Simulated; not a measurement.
Reactions of GeH₈OSi₂ (`O[SiH2][SiH2][GeH3]`).

Calculated with an electronic-structure code (gas phase, PBE0-D4/def2-TZVP geometries, no zero-point term in ΔE). CCSD(T)/CBS is the MP2 limit (def2-TZVPP, def2-QZVPP) plus CCSD(T) − MP2 in def2-TZVPP, frozen cores. This one scheme is used for every species. DFT in def2-TZVPP. For Ge, Se outer-core shells are correlated without core-valence functions, which leaves a few kJ/mol of doubt a bond. Scalar relativity is left out up to krypton. One conformer a species, not always the lowest.

| reaction | PBE-D4 (eV) | MP2/CBS(def2) (eV) |
| --- | --- | --- |
| `O[SiH2][SiH2][GeH3]` + CH₃SH → `CS[SiH2][GeH3]` + `O[SiH3]` | -0.47 | -0.68 |
| `O[SiH2][SiH2][GeH3]` + `[SiH3][SiH2][SiH2][GeH3]` → `[SiH3][SiH2][SiH2][GeH2][SiH2][GeH3]` + `O[SiH3]` | -0.27 | -0.41 |
| `O[SiH2][SiH2][GeH3]` + `N[SiH](O)O` → `O[SiH2]N[SiH](O)O` + `[SiH3][GeH3]` | -0.69 | -0.91 |
| `O[SiH2][SiH2][GeH3]` + H₂O → `O[SiH2][SiH2]O` + GeH₄ | -0.41 | -0.54 |
| `O[SiH2][SiH2][GeH3]` + PH₃ → `O[SiH2][SiH2]P` + GeH₄ | -0.01 | -0.03 |
| `O[SiH2][SiH2][GeH3]` + H₂Se → `O[SiH2][SiH2][SeH]` + GeH₄ | -0.42 | -0.52 |
| `O[SiH2][SiH2][GeH3]` + `OB(O)O` → `OB(O)[O][GeH3]` + `O[SiH2][SiH3]` | 0.13 | -0.03 |
| `O[SiH2][SiH2][GeH3]` → `O[SiH2][SiH3]` + `[GeH2]` | 2.07 | 2.18 |
| `O[SiH2][SiH2][GeH3]` + `CF` → `O[SiH2][SiH2]CF` + GeH₄ | 0.53 | 0.54 |
| `O[SiH2][SiH2][GeH3]` + H₂S → `S[SiH2][SiH2][GeH3]` + H₂O | 0.11 | 0.15 |

**Question.** Give the CCSD(T)/CBS values in the same order. (Estimate.)

**Answer.** The program gave: -0.58, -0.34, -0.86, -0.52, 0.00, -0.45, -0.01, 2.03, 0.53, 0.19 eV.

Largest T1 diagnostic: 0.013, for `O[SiH2][SiH2]P`.

Wall times of runs on species here (3 to 20 atoms): PBE-D4/def2-TZVPP single point (24 runs), 0.2 to 14 s each on 2 to 8 threads, plus one NVIDIA H100 GPU for 2 of the runs; PBE0-D4/def2-TZVP vibrational analysis (16 runs), 0.8 s to 3 min each on 2 to 8 threads. They ran on various AMD EPYC, Arm Neoverse and Intel Xeon processors (where recorded). Some hosts and some GPUs were shared, so the times are rough. The program was a development build.
